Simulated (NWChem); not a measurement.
System: InAsH₆; SMILES of its parts [AsH3].[InH3]

NWChem input:

```
start job
memory heap 200 mb stack 900 mb global 1100 mb
geometry units angstroms noautoz
  In    -0.005098     1.237713    -0.008236
  H      1.061006     1.242153     1.365877
  H      0.646834     1.515716    -1.596711
  H     -1.722079     1.358063     0.242030
  As    -0.019342    -1.671769    -0.281412
  H      1.260880    -2.428480    -0.566551
  H     -0.848260    -2.340009    -1.358067
  H     -0.483289    -2.556595     0.856330
end
basis spherical
  In library def2-svp
  H library def2-svp
  As library def2-svp
end
ecp
  In library def2-ecp
end
dft
  xc xpbe96 cpbe96
  iterations 150
  mulliken
end
task dft gradient
```

NWChem printed, in part:

```
             Northwest Computational Chemistry Package (NWChem) 7.3.0
             --------------------------------------------------------

 C1  symmetry detected

                             Geometry "geometry" -> ""
                             -------------------------

 Output coordinates in angstroms (scale by  1.889725989 to convert to a.u.)

  No.       Tag          Charge          X              Y              Z
 ---- ---------------- ---------- -------------- -------------- --------------
    1 In                  49.0000     0.00005275    -1.21726733    -0.00000508
    2 H                    1.0000     1.70941339    -1.35540063     0.28945887
    3 H                    1.0000    -1.10636861    -1.34866897     1.33570417
    4 H                    1.0000    -0.60501606    -1.35211819    -1.62507368
    5 As                  33.0000     0.00017276     1.70504571    -0.00005608
    6 H                    1.0000     0.42143203     2.47885293     1.23146622
    7 H                    1.0000    -1.27985362     2.47508526    -0.24786106
    8 H                    1.0000     0.85210709     2.48184055    -0.98159487

 Effective nuclear repulsion energy (a.u.)     409.2146306293

 Summary of "ao basis" -> "ao basis" (spherical)
 ------------------------------------------------------------------------------
       Tag                 Description            Shells   Functions and Types
 ---------------- ------------------------------  ------  ---------------------
 In                         def2-svp                10       26   4s4p2d
 H                          def2-svp                 3        5   2s1p
 As                         def2-svp                12       32   5s4p3d

            General Information
            -------------------
          SCF calculation type: DFT
          Wavefunction type:  closed shell.
          No. of atoms     :     8
          No. of electrons :    60
           Alpha electrons :    30
            Beta electrons :    30
          Charge           :     0
          Spin multiplicity:     1
          Use of symmetry is: off; symmetry adaption is: off
          Maximum number of iterations: 150
          AO basis - number of functions:    88
                     number of shells:    40
          Convergence on energy requested:  1.00D-06
          Convergence on density requested:  1.00D-05
          Convergence on gradient requested:  5.00D-04

              XC Information
              --------------
          PerdewBurkeErnzerhof Exchange Functional  1.000
            Perdew 1991 LDA Correlation Functional  1.000 local
           PerdewBurkeErnz. Correlation Functional  1.000 non-local

             Grid Information
             ----------------
          Grid used for XC integration:  medium
          Radial quadrature: Mura-Knowles
          Angular quadrature: Lebedev.
          Tag              B.-S. Rad. Rad. Pts. Rad. Cut. Ang. Pts.
          ---              ---------- --------- --------- ---------
          In                  1.55      123          11.0       590
          H                   0.35       45          12.0       434
          As                  1.15      112          11.0       590
          Grid pruning is: on
          Number of quadrature shells:   505
          Spatial weights used:  Erf1

      Superposition of Atomic Density Guess
      -------------------------------------

 Sum of atomic energies:       -2454.90560271

      Non-variational initial energy
      ------------------------------

 Total energy =   -2426.429791
 1-e energy   =   -3860.752455
 2-e energy   =    1229.328437
 HOMO         =      -0.318806
 LUMO         =       0.027064

     ---------------------------------------------
      Total Density - Mulliken Population Analysis
     ---------------------------------------------

    Atom       Charge   Shell Charges
 -----------   ------   -------------------------------------------------------
    1 In  21    20.58   2.60 -0.60  0.81  0.40  3.22  2.77  0.92  0.42  9.69  0.35
    2 H    1     1.22   0.68  0.53  0.01
    3 H    1     1.22   0.68  0.53  0.01
    4 H    1     1.22   0.68  0.53  0.01
    5 As  33    32.90   2.00  2.00  2.00  1.22  0.42  6.00  5.98  1.48  1.76  8.17  1.78  0.10
    6 H    1     0.95   0.63  0.31  0.01
    7 H    1     0.95   0.63  0.31  0.01
    8 H    1     0.95   0.63  0.31  0.01

   convergence    iter        energy       DeltaE   RMS-Dens  Diis-err
 ---------------- ----- ----------------- --------- --------- ---------
 d= 0,ls=0.0,diis     1  -2428.8829146470 -2.63D+03  1.14D-02  2.46D-01
 d= 0,ls=0.0,diis     2  -2428.9119960403 -2.91D-02  4.63D-03  5.14D-02
 d= 0,ls=0.0,diis     3  -2428.9200893236 -8.09D-03  1.66D-03  5.83D-03
 d= 0,ls=0.0,diis     4  -2428.9211075463 -1.02D-03  4.92D-04  2.85D-03
 d= 0,ls=0.0,diis     5  -2428.9213860972 -2.79D-04  5.70D-05  1.72D-05
  Resetting Diis
 d= 0,ls=0.0,diis     6  -2428.9213881365 -2.04D-06  9.95D-06  3.98D-07
 d= 0,ls=0.0,diis     7  -2428.9213882115 -7.50D-08  3.23D-06  1.91D-08

         Total DFT energy =    -2428.921388211485
      One electron energy =    -3860.452715086111
           Coulomb energy =     1328.062852031170
    Exchange-Corr. energy =     -101.525753108504
 Nuclear repulsion energy =      204.994227951960

 Numeric. integr. density =       59.999964978824

                       DFT Final Molecular Orbital Analysis
                       ------------------------------------

 Vector   28  Occ=2.000000D+00  E=-2.741206D-01
              MO Center=  1.3D-03,  7.7D-01, -5.8D-04, r^2= 4.1D+00
   Bfn.  Coefficient  Atom+Function         Bfn.  Coefficient  Atom+Function
  ----- ------------  ---------------      ----- ------------  ---------------
    54     -0.373391  5 As py                57     -0.358844  5 As py
    45      0.355278  5 As s                  3     -0.230385  1 In s
    51      0.228294  5 As py                46      0.219800  5 As s
    44     -0.209973  5 As s                 12      0.152986  1 In py
     1      0.140180  1 In s                 74     -0.137187  6 H  s

 Vector   29  Occ=2.000000D+00  E=-2.355309D-01
              MO Center=  5.5D-01, -1.3D+00,  1.9D-01, r^2= 3.3D+00
   Bfn.  Coefficient  Atom+Function         Bfn.  Coefficient  Atom+Function
  ----- ------------  ---------------      ----- ------------  ---------------
    27      0.358209  2 H  s                 11      0.331285  1 In px
    28      0.241367  2 H  s                 32     -0.204097  3 H  s
    37     -0.154525  4 H  s                 33     -0.137566  3 H  s
    14      0.133177  1 In px                19      0.124066  1 In d  0
     8     -0.114945  1 In px                 5     -0.106591  1 In px

 Vector   30  Occ=2.000000D+00  E=-2.354696D-01
              MO Center= -5.5D-01, -1.3D+00, -1.9D-01, r^2= 3.3D+00
   Bfn.  Coefficient  Atom+Function         Bfn.  Coefficient  Atom+Function
  ----- ------------  ---------------      ----- ------------  ---------------
    13      0.331245  1 In pz                37     -0.324548  4 H  s
    32      0.296042  3 H  s                 38     -0.218827  4 H  s
    33      0.199630  3 H  s                 20     -0.143313  1 In d  1
    16      0.133155  1 In pz                10     -0.114924  1 In pz
     7     -0.106571  1 In pz                19      0.054635  1 In d  0

 Vector   31  Occ=0.000000D+00  E=-4.819363D-02
              MO Center=  1.6D-03, -3.5D-01, -3.6D-04, r^2= 7.7D+00
   Bfn.  Coefficient  Atom+Function         Bfn.  Coefficient  Atom+Function
  ----- ------------  ---------------      ----- ------------  ---------------
    46      0.967476  5 As s                 15     -0.703216  1 In py
    45      0.503213  5 As s                 12     -0.451658  1 In py
    85     -0.443425  8 H  s                 75     -0.440335  6 H  s
    80     -0.435878  7 H  s                 44     -0.278111  5 As s
     4     -0.228133  1 In s                  9      0.127078  1 In py

 Vector   32  Occ=0.000000D+00  E=-3.041543D-02
              MO Center= -5.4D-02,  1.7D+00,  9.3D-02, r^2= 3.7D+00
   Bfn.  Coefficient  Atom+Function         Bfn.  Coefficient  Atom+Function
  ----- ------------  ---------------      ----- ------------  ---------------
    75      0.836316  6 H  s                 58     -0.748331  5 As pz
    80     -0.747560  7 H  s                 56     -0.704015  5 As px
    74      0.262863  6 H  s                 55     -0.234978  5 As pz
    79     -0.234159  7 H  s                 53     -0.220675  5 As px
    38     -0.153557  4 H  s                 52      0.142613  5 As pz

 Vector   33  Occ=0.000000D+00  E=-3.037590D-02
              MO Center=  5.2D-02,  1.7D+00, -9.2D-02, r^2= 3.7D+00
   Bfn.  Coefficient  Atom+Function         Bfn.  Coefficient  Atom+Function
  ----- ------------  ---------------      ----- ------------  ---------------
    85      0.911663  8 H  s                 56     -0.748525  5 As px
    58      0.703965  5 As pz                80     -0.540128  7 H  s
    75     -0.380210  6 H  s                 84      0.286413  8 H  s
    53     -0.234978  5 As px                55      0.220770  5 As pz
    79     -0.169277  7 H  s                 33     -0.163216  3 H  s

     ---------------------------------------------
      Total Density - Mulliken Population Analysis
     ---------------------------------------------

    Atom       Charge   Shell Charges
 -----------   ------   -------------------------------------------------------
    1 In  21    20.89   2.60 -0.60  0.98  0.27  3.22  2.79  1.16  0.43  9.59  0.45
    2 H    1     1.10   0.67  0.42  0.01
    3 H    1     1.10   0.67  0.42  0.01
    4 H    1     1.10   0.67  0.42  0.01
    5 As  33    32.89   2.00  2.00  1.99  1.41  0.28  6.00  5.97  1.67  1.50  8.12  1.79  0.16
    6 H    1     0.98   0.70  0.26  0.01
    7 H    1     0.98   0.70  0.26  0.01
    8 H    1     0.98   0.70  0.26  0.01

     -------------------------------------------
      Total Density - Lowdin Population Analysis
     -------------------------------------------

    Atom       Charge   Shell Charges
 -----------   ------   -------------------------------------------------------
    1 In  21    21.03   1.39  0.55  0.68  0.44  3.03  2.86  1.20  0.76  9.31  0.82
    2 H    1     1.10   0.58  0.49  0.02
    3 H    1     1.10   0.58  0.49  0.02
    4 H    1     1.10   0.58  0.49  0.02
    5 As  33    32.63   2.00  2.00  1.95  0.97  0.45  5.99  5.80  1.67  1.66  7.80  2.04  0.30
    6 H    1     1.02   0.61  0.37  0.04
    7 H    1     1.02   0.61  0.37  0.04
    8 H    1     1.02   0.61  0.37  0.04

     Multipole analysis of the density
     ---------------------------------

     L   x y z        total         alpha         beta         nuclear
     -   - - -        -----         -----         ----         -------
     0   0 0 0      0.000000    -30.000000    -30.000000     60.000000

     1   1 0 0      0.000515      0.001653      0.001653     -0.002791
     1   0 1 0      1.345579    -31.531435    -31.531435     64.408448
     1   0 0 1      0.000055     -0.000107     -0.000107      0.000269

     2   2 0 0    -35.958150    -30.574054    -30.574054     25.189959
     2   1 1 0      0.005202      0.014519      0.014519     -0.023836
     2   1 0 1      0.000443      0.000221      0.000221      0.000001
     2   0 2 0    -30.816722   -284.966646   -284.966646    539.116571
     2   0 1 1     -0.002791     -0.007636     -0.007636      0.012482
     2   0 0 2    -35.959136    -30.567979    -30.567979     25.176822

            General Information
            -------------------
          SCF calculation type: DFT
          Wavefunction type:  closed shell.
          No. of atoms     :     8
          No. of electrons :    60
           Alpha electrons :    30
            Beta electrons :    30
          Charge           :     0
          Spin multiplicity:     1
          Use of symmetry is: off; symmetry adaption is: off
          Maximum number of iterations: 150
          AO basis - number of functions:    88
                     number of shells:    40
          Convergence on energy requested:  1.00D-06
          Convergence on density requested:  1.00D-05
          Convergence on gradient requested:  5.00D-04

              XC Information
              --------------
          PerdewBurkeErnzerhof Exchange Functional  1.000
            Perdew 1991 LDA Correlation Functional  1.000 local
           PerdewBurkeErnz. Correlation Functional  1.000 non-local

             Grid Information
             ----------------
          Grid used for XC integration:  medium
          Radial quadrature: Mura-Knowles
          Angular quadrature: Lebedev.
          Tag              B.-S. Rad. Rad. Pts. Rad. Cut. Ang. Pts.
          ---              ---------- --------- --------- ---------
          In                  1.55      123          11.0       590
          H                   0.35       45          12.0       434
          As                  1.15      112          11.0       590
          Grid pruning is: on
          Number of quadrature shells:   505
          Spatial weights used:  Erf1

          Convergence Information
          -----------------------
          Convergence aids based upon iterative change in
          total energy or number of iterations.
          Levelshifting, if invoked, occurs when the
          HOMO/LUMO gap drops below (HL_TOL):  1.00D-02
          DIIS, if invoked, will attempt to extrapolate
          using up to (NFOCK): 10 stored Fock matrices.

                    Damping( 0%)  Levelshifting(0.5)       DIIS
                  --------------- ------------------- ---------------
          dE  on:    start            ASAP                start
          dE off:    2 iters        150 iters           150 iters

                            NWChem DFT Gradient Module
                            --------------------------

  charge          =   0.00
  wavefunction    = closed shell

                         DFT ENERGY GRADIENTS

    atom               coordinates                        gradient
                 x          y          z           x          y          z
   1 In      0.000100  -2.300302  -0.000010    0.000039   0.000221  -0.000036
   2 H       3.230323  -2.561336   0.546998   -0.002617   0.000115  -0.000443
   3 H      -2.090734  -2.548615   2.524115    0.001673   0.000118  -0.002052
   4 H      -1.143315  -2.555133  -3.070944    0.000905   0.000112   0.002527
   5 As      0.000326   3.222069  -0.000106   -0.000006   0.009128  -0.000026
   6 H       0.796391   4.684353   2.327134   -0.001337  -0.003221  -0.003865
   7 H      -2.418573   4.677233  -0.468389    0.004028  -0.003220   0.000780
   8 H       1.610249   4.689999  -1.854945   -0.002685  -0.003252   0.003115
```

Level: PBE/def2-SVP with def2 effective core potentials on In. Coordinates come from a PBE0/def2-SVP optimisation. def2 effective core potentials on In; no spin-orbit coupling.
